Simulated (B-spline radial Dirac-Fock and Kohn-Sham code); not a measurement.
## Scattering functions of Db⁷²⁺

System: Db⁷²⁺, configuration 1s2 2s2 2p6 3s2 3p6 3d10 4s2 4p3 (predicted ground configuration).

The computed values come from an atomic code on a B-spline grid: relativistic Hartree-Fock (Dirac-Fock) wave functions, averaged over the configuration. f₀ is the Fourier transform of the spherical electron density, S the Waller-Hartree incoherent function, and s = sin θ/λ. The electron scattering factor follows from the Mott-Bethe formula f_e = 0.023934 Å⁻¹·(Z − f₀)/s².

| s (Å⁻¹) | f₀ | S | f_e (Å) |
| --- | --- | --- | --- |
| 0 | 33.000 | 0.000 | – |
| 0.05 | 32.988 | 0.012 | 689.413 |
| 0.06 | 32.983 | 0.018 | 478.793 |
| 0.07 | 32.977 | 0.024 | 351.797 |
| 0.09 | 32.962 | 0.040 | 212.860 |
| 0.11 | 32.943 | 0.060 | 142.531 |
| 0.14 | 32.907 | 0.097 | 88.034 |
| 0.17 | 32.863 | 0.143 | 59.741 |
| 0.21 | 32.792 | 0.218 | 39.189 |
| 0.26 | 32.682 | 0.332 | 25.604 |
| 0.32 | 32.521 | 0.498 | 16.941 |
| 0.39 | 32.293 | 0.731 | 11.441 |
| 0.48 | 31.940 | 1.086 | 7.589 |
| 0.6 | 31.372 | 1.645 | 4.895 |
| 0.74 | 30.584 | 2.396 | 3.253 |
| 0.91 | 29.475 | 3.407 | 2.183 |
| 1.12 | 27.936 | 4.733 | 1.470 |
| 1.39 | 25.801 | 6.450 | 0.981 |
| 1.71 | 23.232 | 8.382 | 0.669 |
| 2.12 | 20.144 | 10.619 | 0.452 |
| 2.61 | 16.967 | 12.947 | 0.309 |
| 3.22 | 13.798 | 15.408 | 0.211 |
| 3.98 | 10.782 | 17.976 | 0.142 |

f₀ starts at the number of electrons, 33, and has fallen to half at s ≈ 2.70 Å⁻¹. The sum of ⟨r²⟩ over the electrons is 0.6437 bohr². For an ion f_e diverges as s goes to zero, because of the net charge.
